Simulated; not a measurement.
Family: cubic cages (RSiO1.5)8. Isolated molecules, 0 K electronic values unless said otherwise. Each species was relaxed from one start; no search for lower structures was made at this level. Multiplicities of some members were assumed.

The vertical ionisation energy (Delta-SCF) from two functionals at the same geometries (PBE-D3(BJ)/def2-SVP), both: PBE-D3(BJ)/def2-SVP and PBE0-D3(BJ)/def2-SVP.

```
species                    PBE-D3(BJ)/def2-SVP (eV)  PBE0-D3(BJ)/def2-SVP (eV)
-------------------------  ------------------------  -------------------------
R = H                                          9.25                      10.36
R = Cl ((ClSiO1.5)8 cube)                      9.60                      10.79
R = OCH3                                       8.19                       9.46
R = NH2                                        7.17                       8.34
```

Over these rows, drawn at random from the members with no instability flagged (it was tested for open shells, ions and some series alone), PBE minus PBE0-D3(BJ): mean -1.19 eV, from -1.26 eV to -1.11 eV.
